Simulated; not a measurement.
The numbers below are computed, except where a source is named.
Isoelectronic series with 47 electrons, all held in the configuration [Kr] 4d10 5s1, which need not be the ground one along the series. Code: a radial shooting solver on a logarithmic mesh with Libxc functionals. Model: non-relativistic Kohn-Sham, PBEsol, spin-unpolarised, spherical densities, point nucleus. Total energies (hartree) and screening constants sigma, defined by e = -(Z - sigma)^2 / (2 n^2) hartree:

| ion | E (hartree) | 5s | 4d | 4p | 4s |
|---|---|---|---|---|---|
| Ag | -5197.18864 | 44.290 | 43.949 | 38.839 | 36.848 |
| Te5+ | -6605.63828 | 41.267 | 41.145 | 37.918 | 36.325 |
| La10+ | -8195.2661 | 40.082 | 40.007 | 37.182 | 35.740 |
| Sm15+ | -9965.0936 | 39.363 | 39.321 | 36.668 | 35.297 |
| Ho20+ | -11914.7188 | 38.866 | 38.849 | 36.291 | 34.958 |
| Hf25+ | -14043.9269 | 38.496 | 38.501 | 36.003 | 34.691 |
| Ir30+ | -16352.5890 | 38.209 | 38.232 | 35.775 | 34.477 |
| Pb35+ | -18840.6216 | 37.978 | 38.017 | 35.589 | 34.301 |
| Fr40+ | -21507.9679 | 37.789 | 37.840 | 35.435 | 34.154 |
| U45+ | -24354.5876 | 37.630 | 37.693 | 35.306 | 34.029 |
| Bk50+ | -27380.4512 | 37.495 | 37.568 | 35.195 | 33.922 |

Cost: 11 timed runs behind this took 0.07 to 2.6 s of wall time each (median 0.08 s), on one thread of Arm Neoverse V2. The hosts were shared, so the times are rough.
